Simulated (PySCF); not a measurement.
methylamine (CH5N), singlet, at a GFN2-xTB geometry.

Input for PySCF:
```python
from pyscf import gto, scf, mp

mol = gto.Mole()
mol.atom = '''
    C     0.06015742    0.70059241   -0.00131411
    N     0.03966195   -0.75172453    0.00299697
    H    -0.93451955    1.16943137   -0.01795391
    H    -0.46398692   -1.09295311    0.81518120
    H    -0.43905591   -1.09816464   -0.82195807
    H     0.58603787    1.04291425    0.88931393
    H     0.61294631    1.03728935   -0.87767727
'''
mol.basis = '6-31g'
mol.verbose = 4
mol.build()

mf = scf.RHF(mol)
mf.kernel()

pt = mp.MP2(mf, frozen=2)
pt.kernel()
print('E(MP2) = %.10f' % pt.e_tot)
mf.analyze()
```

Question: What does this run give for the MP2 correlation energy, SCF-reference HOMO energy, SCF-reference dipole moment, SCF-reference HOMO-LUMO gap?

Answer: 
The MP2 correlation energy is -0.2038 Eh, the SCF-reference HOMO energy is -10.29 eV and the SCF-reference dipole moment is 1.84 D. The SCF-reference HOMO-LUMO gap comes out as 16.35 eV.
